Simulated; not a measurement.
Values are calculated unless marked as measured or tabulated.
Pu LXIX, 26 electrons, occupied as [Ar] 3d8.

Level of theory: scalar-relativistic Kohn-Sham, PBEsol, spin-polarised, spherical densities, finite nucleus; open shells are filled with parallel spins first (spin-orbit coupling, left out, can overturn this in heavy ions); Fermi nuclear charge, rms radius 5.8948 fm (a radial shooting solver on a logarithmic mesh with Libxc functionals).

Energy parts (Ry):
total: -49992.6506
kinetic: 60660.2630
electron-nucleus: -116736.9967
Hartree: 6686.9394
exchange-correlation: -602.8563

Orbitals (lengths in bohr, moments of r in powers of bohr; r(max) is where P^2 peaks; r(90%) holds 90 % of the orbital's charge):
orbital  occ.  eigenvalue (Ry)    r(max)  <1/r>  r(90%)
1s up       1        -9329.083  0.007819  127.4  0.0245
1s down     1        -9329.066  0.007819  127.4  0.0245
2s up       1        -2037.042   0.04667  30.15  0.0865
2s down     1        -2036.237   0.04666  30.16  0.0865
2p up       3        -1741.830   0.04007  24.91  0.0847
2p down     3        -1741.128   0.04006  24.92  0.0846
3s up       1        -750.0189    0.1304  11.43   0.204
3s down     1        -749.0228    0.1304  11.43   0.204
3p up       3        -666.8711    0.1328  9.976   0.212
3p down     3        -665.9096    0.1328  9.967   0.212
3d up       5        -602.4882    0.1077  9.234   0.197
3d down     3        -601.2961    0.1078  9.228   0.197

The highest occupied level is 3d down at -8181.1 eV. The density falls to 0.001 e/bohr^3 at r = 0.49 bohr.

The run behind this needed 0.13 s of wall time on one thread (processor not recorded).
